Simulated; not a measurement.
Vertical singlet–triplet gap (eV) of eight silicon and germanium compounds: PBE beside PBE0, computed with an electronic-structure code for isolated molecules in the bases named; differences from unrounded values. The eight are the first of their class met in an unordered collection, after screening for sound electronic states; none was chosen by its value. Functionals give these values as differences of separate SCF runs (ΔSCF), EOM-CCSD as a root; each molecule has one DFT geometry for both levels.

```
molecule                                                               basis  PBE0
----------------------------------------------------------------  ----------  ----
BrH₄NO₂Si, SMILES N[Si](O)(O)Br                                    def2-SVPD  6.42
CH10FNSi3, SMILES C[SiH2][Si@@H](N)[SiH2]F                         def2-SVPD  4.80
Si(F)2(Cl)(vinyl) (C₂H₃ClF₂Si), SMILES C=C[Si](F)(F)Cl             def2-SVPD  4.09
Si(Cl)(F)2(SeH) (ClF2HSeSi), SMILES [Si](Cl)(F)([SeH])F            def2-SVPD  5.10
C₂H₈N₂Si₂, SMILES CN[Si@H]1C=N[SiH2]1                              def2-SVPD  2.81
C2H8O2Si, SMILES C[C@H](O)[SiH2]O                                 def2-TZVPD  5.81
N-(methylaminosilyl)ethanamine (C3H12N2Si), SMILES C(N[SiH2]NC)C   def2-SVPD  5.74
C₃H₁₃NSi₂, SMILES CCC(N)([SiH3])[SiH3]                             def2-SVPD  5.38
```

Question: Estimate the PBE values and say how PBE differs from PBE0 over the set. (The exact figures need the calculation; the answer reports its results.)

Answer: 
```json
[
 {"molecule": "BrH₄NO₂Si, SMILES N[Si](O)(O)Br", "PBE": "5.86", "difference": "-0.56"},
 {"molecule": "CH10FNSi3, SMILES C[SiH2][Si@@H](N)[SiH2]F", "PBE": "4.40", "difference": "-0.41"},
 {"molecule": "Si(F)2(Cl)(vinyl) (C₂H₃ClF₂Si), SMILES C=C[Si](F)(F)Cl", "PBE": "4.27", "difference": "0.18"},
 {"molecule": "Si(Cl)(F)2(SeH) (ClF2HSeSi), SMILES [Si](Cl)(F)([SeH])F", "PBE": "4.97", "difference": "-0.13"},
 {"molecule": "C₂H₈N₂Si₂, SMILES CN[Si@H]1C=N[SiH2]1", "PBE": "2.73", "difference": "-0.08"},
 {"molecule": "C2H8O2Si, SMILES C[C@H](O)[SiH2]O", "PBE": "5.29", "difference": "-0.52"},
 {"molecule": "N-(methylaminosilyl)ethanamine (C3H12N2Si), SMILES C(N[SiH2]NC)C", "PBE": "5.25", "difference": "-0.49"},
 {"molecule": "C₃H₁₃NSi₂, SMILES CCC(N)([SiH3])[SiH3]", "PBE": "5.00", "difference": "-0.38"}
]
```
PBE lies below PBE0 in 7 and above it in 1 of the eight; the mean signed difference is -0.30 and the largest -0.56 eV.
